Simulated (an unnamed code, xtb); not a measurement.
**Ranking isomers of C2H10OSi2**

4 gas-phase structures of C2H10OSi2, from a drawn sample of its isomers (lower ones may exist). Each was relaxed with GFN2-xTB; where two conformers were screened, the lower at r2SCAN-D4/def2-SVP is listed:

A. `C[SiH2][C@@H](O)[SiH3]`, a singlet
B. `C[Si@@H](O)C[SiH3]`, a singlet
C. `OC[SiH2]C[SiH3]`, a singlet
D. `C[Si](C)(O)[SiH3]`, a singlet

**Question.** Estimate their order in r2SCAN-D4/def2-SVP energy at these geometries, lowest first.

**Answer.** Calculated order at r2SCAN-D4/def2-SVP: B (0.0), D (2.6), C (44.0), A (47.7) kcal/mol.

Energies above the lowest of each column, in kcal/mol; the last columns are at B3LYP/def2-SVP geometries and were run for some of them only (a dash: not run or not comparable):

```tsv
structure	GFN2-xTB	HF/STO-3G	r2SCAN-D4/def2-SVP	B3LYP/def2-SVP	CCSD(T)/def2-SVP + ΔMP2/def2-TZVPP
B	0.0	2.8	0.0	0.0	0.0
D	6.1	0.0	2.6	1.8	3.3
C	38.8	28.3	44.0	43.6	50.3
A	39.5	28.9	47.7	–	–
```

CCSD(T)/def2-SVP + ΔMP2/def2-TZVPP puts B lowest of those it was run on; HF/STO-3G picks D. Flexible structures stand in one conformer each, not always the lowest. D keeps a small imaginary mode. Frequencies (GFN2-xTB) were run for B, C, D alone. The ΔMP2 step shifts differences by up to 6.3 kcal/mol, which makes them less sure. ΔMP2 is the change of the MP2 energy from the smaller to the larger basis.

Over these structures GFN2-xTB departs from r2SCAN-D4/def2-SVP by 4.2 kcal/mol on average once a common shift is removed. The r2SCAN-D4/def2-SVP energy: about 1.6 s on a shared host (unnamed code).

Hardware used for the timed runs behind this: 2 threads of Intel Xeon 6975P-C (Granite Rapids). The machines were shared, and the unnamed code was a development build.
